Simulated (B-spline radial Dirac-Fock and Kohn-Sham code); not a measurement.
**Compton profile of Ds³²⁺**

System: Ds³²⁺, configuration [Xe] 4f14 5d10 (predicted ground configuration).

Input file task.json (cfg lists n, l and occupation; rrms is the nuclear radius in fm):

```json
{"items": [{
  "Z": 110,
  "q": 32,
  "cfg": [[1, 0, 2], [2, 0, 2], [2, 1, 6], [3, 0, 2], [3, 1, 6], [3, 2, 10], [4, 0, 2], [4, 1, 6], [4, 2, 10], [4, 3, 14], [5, 0, 2], [5, 1, 6], [5, 2, 10]],
  "A": 282,
  "rrms": 6.0522,
  "do": ["scatter"],
  "s": [0.0, 0.05, 0.1, 0.15, 0.2, 0.25, 0.3, 0.35, 0.4, 0.45, 0.5, 0.6, 0.7, 0.8, 0.9, 1.0, 1.1, 1.2, 1.4, 1.6, 1.8, 2.0, 2.5, 3.0, 3.5, 4.0, 5.0, 6.0],
  "pz": [0, 0.1, 0.15, 0.21, 0.31, 0.44, 0.64, 0.93, 1.4, 2.0, 2.9, 4.1, 6.0, 8.7, 13.0, 18.0, 27.0, 39.0, 56.0, 81.0, 120.0],
  "hv_scatter": [1000, 5000, 10000, 17479.3, 30000, 200000, 500000, 1000000]
}]}
```

Launch: `python xray_run.py task.json out`

Calculated with a B-spline atomic structure program, using the impulse approximation on configuration-average Dirac-Fock orbitals. pz is in atomic units of momentum; subshell profiles are per electron, for a selection of subshells; open shells are spread over both j values by their weights.

| pz | J total | J 3p3/2 | J 3d5/2 | J 4s1/2 | J 5d5/2 |
| --- | --- | --- | --- | --- | --- |
| 2.9 | 3.333 | 0.0301 | 0.0202 | 0.0605 | 0.0817 |
| 4.1 | 2.812 | 0.0299 | 0.0202 | 0.0441 | 0.0615 |
| 6 | 2.056 | 0.0289 | 0.0202 | 0.0228 | 0.0228 |
| 8.7 | 1.489 | 0.0259 | 0.0199 | 0.0105 | 0.00676 |
| 13 | 0.8898 | 0.0176 | 0.0184 | 0.00908 | 0.00451 |
| 18 | 0.4985 | 0.00831 | 0.0146 | 0.00456 | 0.000961 |
| 27 | 0.2210 | 0.00180 | 0.00689 | 0.000957 | 0.000542 |
| 39 | 0.09365 | 0.00135 | 0.00185 | 0.000718 | 0.000222 |
| 56 | 0.03625 | 0.000795 | 0.000270 | 0.000142 | 3.52e-05 |
| 81 | 0.01345 | 0.000208 | 2.27e-05 | 2.75e-05 | 2.91e-06 |
| 120 | 0.004882 | 2.86e-05 | 1.11e-06 | 2.30e-05 | < 1e-6 |

Question: What is the peak value J(0), and which subshell contributes most to it?

Answer: J(0) = 3.838. The 5d5/2 subshell gives the largest part, 14 %.

Mean momentum ⟨p⟩ by subshell (a.u.): 1s1/2 167, 2s1/2 58.9, 2p1/2 75.1, 2p3/2 51.2, 3s1/2 27.7, 3p1/2 32.9, 3p3/2 25.8, 3d3/2 30.9, 3d5/2 29.2, 4s1/2 15.0, 4p1/2 16.9, 4p3/2 14.1, 4d3/2 16.0, 4d5/2 15.3, 4f5/2 17.1, 4f7/2 16.8, 5s1/2 8.41, 5p1/2 9.17, 5p3/2 8.03, 5d3/2 8.67, 5d5/2 8.38.
